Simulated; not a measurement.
Problem. These are the eigenvalues of the occupied orbitals of an atom or ion with whole-number occupations (hartree). All-electron calculation, Dirac Kohn-Sham, PBE, spin-unpolarised, spherical densities, finite nucleus; Fermi nuclear charge, rms radius of each element as measured or else 0.836 A^(1/3) + 0.57 fm. Program: a radial shooting solver on a logarithmic mesh with Libxc functionals.

1s1/2: -4034.312
2s1/2: -750.7616
2p1/2: -724.2351
2p3/2: -598.0855
3s1/2: -191.2466
3p1/2: -179.0455
3p3/2: -150.1523
3d3/2: -130.4252
3d5/2: -124.4944
4s1/2: -51.16642
4p1/2: -45.67824
4p3/2: -38.22786
4d3/2: -29.37382
4d5/2: -27.99464
4f5/2: -16.38278
4f7/2: -16.03077
5s1/2: -14.42107
5p1/2: -12.32067
5p3/2: -10.59611
5d3/2: -7.48642
5d5/2: -7.22567
6s1/2: -5.38044
6p1/2: -4.67846

Which element is it, and in what charge state? The configuration may be excited.

Solution. Z = 90, thorium, charge +9: Th9+ in [Xe] 4f14 5d10 6s1 6p(1/2: 2, 3/2: 0). The list shows which subshells hold electrons but not how many an open one holds; the 1s level, -4034.3 hartree, gives Z - s = 89.8 by -(Z - s)^2/2, which with screening and relativity narrows Z to a few neighbours, and the depths of the outer levels then fix element, charge and occupations together.

Run time: the run behind this took 0.16 s of wall time on one thread (processor not recorded).
